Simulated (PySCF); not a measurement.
TDDFT excited states: C4H14GeSi2

C₄H₁₄GeSi₂.
SMILES: `[GeH3][SiH2][SiH2]C1CCC1`

Theory: TDDFT B3LYP/def2-SVPD, vertical, gas phase, core orbitals frozen in the response (PySCF 2.14.0, density-fitted response routines). Isolated species at its PBE0-D3(BJ)/def2-SVP geometry (one conformer only). Relativistic effects, spin–orbit coupling among them, are left out although an element past zinc is present. Torsions of this conformer, `[GeH3:1][SiH2:2][SiH2:3][CH:4]1[CH2:5][CH2:6][CH2:7]1`: Ge1–Si2–Si3–C4 -53°, Si2–Si3–C4–C5 76°.

```json
{"state": "S1", "λ (nm)": "195.4", "E (eV)": "6.34", "f": "0.116", "|μ| (D)": "2.20", "main configurations (H = HOMO, L = LUMO)": "H→L (92%)"}
{"state": "S2", "λ (nm)": "188.7", "E (eV)": "6.57", "f": "0.0031", "|μ| (D)": "0.35", "main configurations (H = HOMO, L = LUMO)": "H→L+1 (65%), H→L+3 (28%)"}
{"state": "S3", "λ (nm)": "185.7", "E (eV)": "6.68", "f": "0.056", "|μ| (D)": "1.49", "main configurations (H = HOMO, L = LUMO)": "H-1→L (81%), H→L+1 (9%)"}
{"state": "S4", "λ (nm)": "181.7", "E (eV)": "6.82", "f": "0.013", "|μ| (D)": "0.71", "main configurations (H = HOMO, L = LUMO)": "H→L+2 (82%), H→L+3 (8%)"}
{"state": "S5", "λ (nm)": "179.3", "E (eV)": "6.91", "f": "0.197", "|μ| (D)": "2.74", "main configurations (H = HOMO, L = LUMO)": "H→L+3 (49%), H→L+1 (13%), H→L+2 (11%)"}
{"state": "S6", "λ (nm)": "176.3", "E (eV)": "7.03", "f": "0.063", "|μ| (D)": "1.54", "main configurations (H = HOMO, L = LUMO)": "H-1→L+1 (38%), H→L+4 (33%), H-2→L (14%)"}
{"state": "S7", "λ (nm)": "174.2", "E (eV)": "7.12", "f": "0.0032", "|μ| (D)": "0.34", "main configurations (H = HOMO, L = LUMO)": "H-2→L (68%), H-1→L+1 (16%)"}
{"state": "S8", "λ (nm)": "173.5", "E (eV)": "7.15", "f": "0.033", "|μ| (D)": "1.10", "main configurations (H = HOMO, L = LUMO)": "H→L+4 (36%), H→L+5 (26%), H-1→L+1 (18%)"}
{"state": "S9", "λ (nm)": "169.9", "E (eV)": "7.30", "f": "0.085", "|μ| (D)": "1.76", "main configurations (H = HOMO, L = LUMO)": "H-1→L+3 (28%), H→L+6 (22%), H→L+5 (15%)"}
{"state": "S10", "λ (nm)": "169.7", "E (eV)": "7.31", "f": "0.011", "|μ| (D)": "0.64", "main configurations (H = HOMO, L = LUMO)": "H-1→L+3 (48%), H→L+6 (28%), H-1→L+2 (9%)"}
```

Triplets, Tamm–Dancoff:

```json
{"state": "T1", "E (eV)": "5.65", "λ (nm)": "219.4", "main configurations (H = HOMO, L = LUMO)": "H→L (86%)"}
{"state": "T2", "E (eV)": "6.06", "λ (nm)": "204.5", "main configurations (H = HOMO, L = LUMO)": "H→L+1 (63%), H→L+3 (22%)"}
{"state": "T3", "E (eV)": "6.29", "λ (nm)": "197.0", "main configurations (H = HOMO, L = LUMO)": "H→L+3 (49%), H-1→L (19%), H→L+1 (9%)"}
{"state": "T4", "E (eV)": "6.33", "λ (nm)": "195.8", "main configurations (H = HOMO, L = LUMO)": "H-1→L (51%), H→L+1 (13%), H-1→L+1 (8%)"}
```

The lowest singlet lies at 6.34 eV (195 nm, vacuum ultraviolet) and is of moderate strength; its leading configuration is HOMO→LUMO (92%). The strongest level in the table is S5 at 6.91 eV (179 nm, f = 0.197). Löwdin shares by element: HOMO silicon 49%, germanium 14%, carbon 8% or more (atoms not listed hold the other 29%); LUMO silicon 33%, germanium 23%, hydrogen 12% or more (atoms not listed hold the other 32%). Orbital energies (eV): HOMO-3 -8.60, HOMO-2 -8.32, HOMO-1 -7.88, HOMO -7.45, LUMO -0.40, LUMO+1 0.02, LUMO+2 0.19. The oscillator strengths of these states sum to 0.582; summed over the whole spectrum of an exact calculation they would give the number of electrons, 98 (Thomas–Reiche–Kuhn). The listed states span 0.96 eV, and the widest gap between neighbours is 0.22 eV (S1 to S2). All these states lie below the vertical ionisation energy of 9.19 eV (ΔSCF). The window holds the lowest 10 singlets.

Run time: the TDDFT B3LYP/def2-SVPD run behind this (21 atoms in its input) took 14 min on one thread of Arm Neoverse N1, with a peak memory of 1.2 GiB. The host was shared with other jobs.
